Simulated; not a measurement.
Results of a calculation; reference values are marked as such.
Question: Mean orbital radii <r> (bohr) of the fermium ion Fm2+, [Rn] 5f12, of relativity; Dirac values are averaged over j with weights 2j + 1. Spin-unpolarised spherical Kohn-Sham, PBE, point nucleus unless stated (finite: rms radius 5.8852 fm), a radial shooting solver on a logarithmic mesh with Libxc functionals. A level marked "c x" has the speed of light scaled by that factor and shares open shells by 2j + 1; other Dirac levels either fill j = l - 1/2 first or share by 2j + 1.

| shell | non-rel. |
|---|---|
| 4s | 0.3278 |
| 4p | 0.3259 |
| 4d | 0.3191 |
| 4f | 0.3004 |
| 5s | 0.6621 |
| 5p | 0.6853 |
| 5d | 0.7474 |
| 6s | 1.519 |
| 6p | 1.715 |
| 5f | 1.021 |
| 6d (empty) | 2.556 |
| 7s (empty) | 3.757 |

Give the values at the level "Dirac, 2j+1 shares".

Answer: 
shell       Dirac, 2j+1 shares  change of magnitude (%)
4s                      0.2788                   -14.97
4p                      0.3018                    -7.38
4d                      0.3151                    -1.26
4f                      0.3053                    +1.63
5s                      0.5668                   -14.40
5p                      0.6387                    -6.80
5d                      0.7451                    -0.31
6s                       1.254                   -17.44
6p                       1.584                    -7.67
5f                       1.116                    +9.25
6d (empty)               2.664                    +4.21
7s (empty)               3.220                   -14.27

Timing: of two timed runs behind this, the shorter took 0.12 s of wall time and the longer 0.18 s, on one thread (processor not recorded).
